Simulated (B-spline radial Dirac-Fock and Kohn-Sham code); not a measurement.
# Scattering functions of Xe²⁷⁺

System: xenon as Xe²⁷⁺ in the configuration 1s2 2s2 2p6 3s2 3p6 3d9.

Method: configuration-average Dirac-Fock orbitals. Computed with a radial B-spline solver. f₀ is the Fourier transform of the spherical electron density, S the Waller-Hartree incoherent function, and s = sin θ/λ.

| s (Å⁻¹) | f₀ | S |
| --- | --- | --- |
| 0 | 27.000 | 0.000 |
| 0.06 | 26.956 | 0.038 |
| 0.08 | 26.921 | 0.067 |
| 0.09 | 26.901 | 0.084 |
| 0.11 | 26.852 | 0.126 |
| 0.14 | 26.760 | 0.203 |
| 0.17 | 26.648 | 0.298 |
| 0.21 | 26.465 | 0.453 |
| 0.26 | 26.186 | 0.687 |
| 0.33 | 25.705 | 1.089 |
| 0.4 | 25.127 | 1.569 |
| 0.49 | 24.258 | 2.283 |
| 0.61 | 22.917 | 3.370 |
| 0.75 | 21.165 | 4.763 |
| 0.92 | 18.903 | 6.526 |
| 1.14 | 16.001 | 8.756 |
| 1.4 | 12.932 | 11.137 |
| 1.73 | 9.909 | 13.657 |
| 2.13 | 7.549 | 16.038 |
| 2.63 | 5.973 | 18.268 |
| 3.23 | 4.959 | 20.243 |
| 3.99 | 4.001 | 22.047 |
| 4.91 | 2.991 | 23.504 |

f₀ starts at the number of electrons, 27, and has fallen to half at s ≈ 1.35 Å⁻¹. The sum of ⟨r²⟩ over the electrons is 1.669 bohr².
